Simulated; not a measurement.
Results of a calculation; reference values are marked as such.
Task: Bk+, 96 electrons, occupied as [Rn] 5f9 7s1. Level of theory: scalar-relativistic Kohn-Sham, PBEsol, spin-polarised, spherical densities, finite nucleus; open shells are filled with parallel spins first (spin-orbit coupling, left out, can overturn this in heavy ions); Fermi nuclear charge, rms radius 5.82 fm (estimated from 0.836 A^(1/3) + 0.57 fm) (a radial shooting solver on a logarithmic mesh with Libxc functionals). Some entries of the table are withheld. Estimate them.

orbital,occ.,eigenvalue (hartree),<1/r> (bohr^-1)
1s up,1,-4851.752,135.2
1s down,1,-4851.752,135.2
2s up,1,-926.2906,31.92
2s down,1,-926.2896,31.92
2p up,3,-754.9751,25.86
2p down,3,-754.9741,25.86
3s up,1,-237.9791,11.71
3s down,1,-237.9573,11.71
3p up,3,-190.9990,10.02
3p down,3,-190.9762,10.02
3d up,5,-153.3970,9.235
3d down,5,-153.3788,9.236
4s up,1,-62.61174,5.128
4s down,1,-62.59695,5.127
4p up,3,-47.29124,4.447
4p down,3,-47.27836,4.447
4d up,5,-32.98832,4.015
4d down,5,-32.97401,4.015
4f up,7,-18.24861,3.677
4f down,7,-18.22698,3.677
5s up,1,-14.39752,2.353
5s down,1,-14.32931,2.359
5p up,3,-9.54101,2.012
5p down,3,-9.45397,2.017
5d up,5,-4.73717,1.683
5d down,5,-4.63405,1.688
6s up,1,(1),(2)
6s down,1,(3),(4)
6p up,3,-1.14457,0.7720
6p down,3,-1.06984,0.7619
5f up,7,-0.41189,1.103
7s up,1,-0.35626,(5)
5f down,2,-0.31037,1.085
7s down,0,-0.30993,(6)

Result: 
(1) 6s up eigenvalue (hartree): -2.27634
(2) 6s up <1/r> (bohr^-1): 0.9988
(3) 6s down eigenvalue (hartree): -2.17895
(4) 6s down <1/r> (bohr^-1): 0.9908
(5) 7s up <1/r> (bohr^-1): 0.3498
(6) 7s down <1/r> (bohr^-1): 0.3442

Timing: the run behind this took 0.2 s of wall time on one thread (processor not recorded).
